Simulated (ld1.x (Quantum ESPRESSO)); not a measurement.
# plutonium: what ld1.x (Quantum ESPRESSO) 7.5 does with a changed input

Command:

```bash
ld1.x < Pu.in > Pu.out
```

Input:

```
&input
   title='Pu', zed=94., rel=1, dft='PW91', iswitch=3,
   config='[Rn] 5f6 6d0 7s2 7p0',
   nld=4, rlderiv=2.30, eminld=-6.0, emaxld=5.0, deld=0.02
 /
 &inputp
   pseudotype=2, tm=.true., lloc=1,
   nlcc=.false.,
   file_pseudopw='Pu.UPF', file_wfcaegen='ae.wfc', file_wfcncgen='nc.wfc', file_beta='beta', file_chi='chi'
 /
3
6S  1  0   2.00   0.00  2.05  2.05  0.0
6D  3  2   0.00   0.00  0.95  0.95  0.0
5F  4  3   6.00   0.00  1.50  1.50  0.0
6P  2  1   6.00   0.00  2.10  2.10  0.0
 &test
   configts(1)='5f6 6s2 6p6 6d0 7s2 7p0'
 /
```

Output:

```
Program LD1 v.7.5

 %%%%%%%%%%%%%%%%%%%%%%%%%%%%%%%%%%%%%%%%%%%%%%%%%%%%%%%%%%%%%%%%%%%%%%%%%%%%%%
     Error in routine ld1_setup (3):
     mismatch between lloc and l of the wavefunction chosen for local potential
 %%%%%%%%%%%%%%%%%%%%%%%%%%%%%%%%%%%%%%%%%%%%%%%%%%%%%%%%%%%%%%%%%%%%%%%%%%%%%%

     stopping ...
```

Task: This input was made by a single change from one that runs to its end. What was changed?

Result: The change: count of waves off by -1. The program refuses the input: "ld1_setup: mismatch between lloc and l of the wavefunction chosen for local potential".
